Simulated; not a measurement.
All-electron atom: the beryllium ion Be3+ in 1s1.

Method: Dirac Kohn-Sham, BLYP, spin-unpolarised, spherical densities, finite nucleus; Fermi nuclear charge, rms radius 2.519 fm; computed with a radial shooting solver on a logarithmic mesh with Libxc functionals.

Energy parts (hartree):
| part | energy |
|---|---|
| total | -7.80096 |
| kinetic | 7.78867 |
| electron-nucleus | -15.78719 |
| Hartree | 1.22668 |
| exchange-correlation | -1.02911 |

Orbitals (lengths in bohr, moments of r in powers of bohr):
orbital	occ.	eigenvalue (hartree)	<r^4>	<r^2>
1s1/2	1	-6.85067	0.1002	0.1975

The highest occupied level is 1s1/2 at -186.42 eV. For comparison, the ionisation energy in NIST's Atomic Spectra Database is 217.72 eV (theoretical). In exact Kohn-Sham theory the highest level is minus the ionisation energy, but local and semilocal functionals leave it too shallow, through self-interaction and a potential that decays too fast; potentials with the right tail come closer.

Beside tabulated values, note that spin-unpolarised runs miss the spin-polarisation part of the exchange energy of open shells.

The run behind this took 0.04 s (wall time) on one thread (processor not recorded).
